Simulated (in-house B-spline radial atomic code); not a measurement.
Orbital energies and mean radii along the 41-electron series, configuration [Kr] 4d5. The effective charge is n√(-2ε), a non-relativistic measure. Computed with a B-spline radial code for spherical atoms: Dirac-Hartree-Fock, average of the configuration, finite nuclei.

```tsv
ion	Z	energy of 4p3/2 (Eh)	mean radius of 4p3/2 (bohr)	energy of 4d3/2 (Eh)	mean radius of 4d3/2 (bohr)	effective charge of 4p3/2
Hg39+	80	-75.829	0.38794	-68.724	0.37777	49.26
Tl40+	81	-79.077	0.38101	-71.818	0.37052	50.304
Pb41+	82	-82.392	0.37433	-74.979	0.36354	51.347
Bi42+	83	?	?	?	?	?
Po43+	84	-89.227	0.3616	-81.504	0.35032	53.435
At44+	85	-92.747	0.35555	-84.868	0.34405	54.478
Rn45+	86	?	?	?	?	?
Fr46+	87	-99.992	0.344	-91.8	0.33213	56.566
Ra47+	88	?	?	?	?	?
Ac48+	89	-107.51	0.33315	-99.005	0.32099	58.655
```

(1) Fill in the row of Bi42+.

(2) Fill in the row of Rn45+.

(3) Fill in the row of Ra47+.

(4) How does the screening of 4p3/2 change?

Results:

(1) energy of 4p3/2 (Eh): -85.775; mean radius of 4p3/2 (bohr): 0.36786; energy of 4d3/2 (Eh): -78.207; mean radius of 4d3/2 (bohr): 0.35681; effective charge of 4p3/2: 52.391.

(2) energy of 4p3/2 (Eh): -96.335; mean radius of 4p3/2 (bohr): 0.34969; energy of 4d3/2 (Eh): -88.3; mean radius of 4d3/2 (bohr): 0.33799; effective charge of 4p3/2: 55.522.

(3) energy of 4p3/2 (Eh): -103.72; mean radius of 4p3/2 (bohr): 0.33849; energy of 4d3/2 (Eh): -95.368; mean radius of 4d3/2 (bohr): 0.32647; effective charge of 4p3/2: 57.611.

(4) Z less the effective charge goes from 30.74 at Z = 80 to 30.35 at Z = 89; as the effective charge is taken from the energy by the non-relativistic formula, relativistic binding enters this too.

Time and hardware: 10 timed runs behind this took 0.33 to 0.94 s of wall time each (median 0.71 s), on one thread (processor not recorded).
